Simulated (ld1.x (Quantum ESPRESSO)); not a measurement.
# Building the PAW potential for cobalt (PBEsol, scalar-relativistic).

ld1.x (Quantum ESPRESSO) 7.5 input, shortened:

```
&input
   title='Co', zed=27., rel=1, dft='PBESOL', iswitch=3,
   config='[Ar] 3d7 4s2 4p0'
 /
 &inputp
   pseudotype=3, lpaw=.true., tm=.true., lloc=-1, rcloc=1.20,
   nlcc=.true., new_core_ps=.true., rcore=1.35,
   which_augfun='BESSEL', rmatch_augfun=1.10
 /
6
4S  1  0   2.00   0.00  1.40  1.85  0.0
4S  1  0   0.00   2.65  1.40  1.85  0.0
4P  2  1   0.00   0.00  2.30  2.55  0.0
4P  2  1   0.00   0.40  2.30  2.55  0.0
3D  3  2   7.00   0.00  1.15  1.55  0.0
3D  3  2   0.00  -0.20  1.15  1.55  0.0
 &test
   configts(1)='3d7 4s2 4p0'
 /
```

All-electron outer shells of the reference configuration (PBEsol, scalar-relativistic, ld1.x):

```csv
shell,level (eV),outermost node (bohr),outermost maximum (bohr)
3s,-102.14,0.31,0.66
3p,-65.51,0.28,0.68
3d,-8.23,–,0.66
4s,-5.49,0.96,2.32
4p,-1.25,1.05,3.21
```

(1) Does this generation succeed?

Results:

(1) No. ld1.x (Quantum ESPRESSO) 7.5 stopped with "run_pseudo: Errors in PS-KS equation": the pseudo-atom solver did not find the valence states with the expected number of nodes, which is the usual sign of a ghost state. Before that it printed "Warning: n=1, l=0 expected 0 nodes, found 1".

The run behind this lasted 1.8 s of wall time on one thread (processor not recorded).
